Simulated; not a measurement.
The same group exchange along the group O, S, Te.

Isolated molecules relaxed with PBE0-D4/def2-TZVP; ΔE leaves out vibrations. CCSD(T)/CBS adds triple-zeta CCSD(T) − MP2 to the extrapolated MP2 energy (def2 sets, frozen cores). This one scheme is used for every species. DFT in def2-TZVPP. def2 core potentials past Kr. For Sb, Te outer-core shells are correlated without core-valence functions, which leaves a few kJ/mol of doubt a bond. One conformer a species, not always the lowest.

```json
{"reaction": "`[OH][SbH2]` + `CCN` → `C[CH](N)[SbH2]` + H₂O", "HF/CBS(def2) (kcal/mol)": "12.3", "PBE-D4 (kcal/mol)": "4.5", "ωB97X-V (kcal/mol)": "7.6", "r2SCAN-D4 (kcal/mol)": "6.1", "CCSD(T)/CBS(def2) (kcal/mol)": "4.2"}
{"reaction": "`[SH][SbH2]` + `CCN` → `C[CH](N)[SbH2]` + H₂S", "HF/CBS(def2) (kcal/mol)": "23.3", "PBE-D4 (kcal/mol)": "17.6", "ωB97X-V (kcal/mol)": "18.5", "r2SCAN-D4 (kcal/mol)": "18.2", "CCSD(T)/CBS(def2) (kcal/mol)": "17.2"}
{"reaction": "`[SbH2][TeH]` + `CCN` → `C[CH](N)[SbH2]` + H₂Te", "HF/CBS(def2) (kcal/mol)": "32.0", "PBE-D4 (kcal/mol)": "25.9", "ωB97X-V (kcal/mol)": "26.5", "r2SCAN-D4 (kcal/mol)": "26.4", "CCSD(T)/CBS(def2) (kcal/mol)": "26.4"}
```

Largest T1 diagnostic: 0.014, for `[OH][SbH2]`.

Wall times of runs on species here (3 to 12 atoms): PBE0-D4/def2-TZVPP single point (8 runs), 0.2 to 3 s each on 2 to 4 threads; PBE0-D4/def2-TZVP vibrational analysis (7 runs), 0.8 to 47 s each on 2 threads. They ran on Arm Neoverse V1 or Arm Neoverse V2 (where recorded). Some hosts were shared, so the times are rough. The program was a development build.
